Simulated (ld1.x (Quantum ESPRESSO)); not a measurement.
**Ranking TM potentials for polonium (Po)**

All share these settings but for the change named:

* Element: Po (Z = 84)
* Generator: ld1.x (Quantum ESPRESSO) 7.5
* Type: norm-conserving Troullier–Martins (Kleinman–Bylander form)
* Functional: LDA (PZ)
* Relativity: scalar-relativistic
* Frozen core: [Xe] 4f14 5d10
* Valence charge: 6
* Reference configuration: 6s2 6p4
* Partial waves: 6s (bound): rc 1.90 bohr; 6p (bound): rc 2.05 bohr
* Local potential: the p channel
* Core correction: none

Test errors are all-electron minus pseudo excitation energies from the reference, over 6s2 6p3; 6s2 6p2; 6s2 6p1; 6s2 6p3.5; 6s1 6p5; 6s2 6p4.3; 6s0 6p6. None of these files shows a bound ghost.

The base gives 76.2 meV.

Of 9 variants that were run, those that failed, showed a ghost or another fault, or gave nearly equal values are left out.

(1) Rank these variants by their largest absolute test error, smallest first.
A. core correction a·sin(br)/r model core inside 2.32 bohr
B. core correction a·sin(br)/r model core inside 2.10 bohr
C. core correction a·sin(br)/r model core inside 0.94 bohr

Answers

(1) A (108.3 meV), B (134.2 meV), C (153.8 meV).

Run times: 4 timed runs behind this needed 1.9 s of wall time each, on one thread (processor not recorded).
